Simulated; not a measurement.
C6H6N, charge +1, triplet (typed; the unrestricted solution is spin-contaminated), at a GFN2-xTB geometry of the parent state (a state made from the parent by changing its charge; the spin is typed, not shown lowest); MP2/STO-3G.

Input for the program:
Input:
```yaml
crystal:
  periodic: [false, false, false]
  atoms:
    - {symbol: N, position_ang: [2.29860263, -0.10269741, -0.43202811]}
    - {symbol: C, position_ang: [0.94730490, -0.07104129, -0.15047653]}
    - {symbol: C, position_ang: [0.15454108, -1.19702592, -0.15877412]}
    - {symbol: C, position_ang: [-1.18662254, -1.21384003, 0.04392116]}
    - {symbol: C, position_ang: [-1.83247905, 0.00333077, 0.27756657]}
    - {symbol: C, position_ang: [-1.08410192, 1.16547363, 0.29608986]}
    - {symbol: C, position_ang: [0.28195560, 1.14034632, 0.08972417]}
    - {symbol: H, position_ang: [2.75252956, -0.99209279, -0.30019751]}
    - {symbol: H, position_ang: [2.83504755, 0.69160033, -0.12177972]}
    - {symbol: H, position_ang: [-1.75091955, -2.13455025, 0.02770138]}
    - {symbol: H, position_ang: [-2.89960850, 0.02395912, 0.44019263]}
    - {symbol: H, position_ang: [-1.57189258, 2.11263484, 0.47896231]}
    - {symbol: H, position_ang: [0.86103691, 2.05386958, 0.11101112]}
basis:
  gaussian:
    orbitals: STO-3G
total_charge: 1
magnetization: {spin_polarized: true, initial_magnetization: 2}
correlation: {method: mp2}
```

The log (banner, timings and long lists left out):

```
Functional definition: HF
579 factors; integrals over basis functions are off by at most 4.4e-5 eV
mean field evaluation 1: about -7653.6919 eV, gradient 1.4e1 eV
mean field evaluation 2: about -7653.9791 eV, gradient 1.4e1 eV
mean field evaluation 4: about -7656.3272 eV, gradient 2.9e0 eV
mean field evaluation 8: about -7657.0935 eV, gradient 7.4e-1 eV
mean field evaluation 16: about -7657.1145 eV, gradient 1.7e-6 eV
mean field evaluation 32: about -7656.6164 eV, gradient 1.5e0 eV
mean field -7657.11447888 eV, -281.3937669204 hartree, gradient 3.7e-6 eV, S^2 2.741727; 3 other end points of the search recorded, 0 dependent functions left out
7 core orbitals not correlated
reference -7657.11447888 eV, -281.3937669204 hartree; 18, 16 occupied and 16, 18 virtual orbitals, 579 factors
second order -8.40805265 eV of doubles, -0.00000000 eV of singles
Total energy: -7665.52253153 eV, -281.7027571559 hartree
```
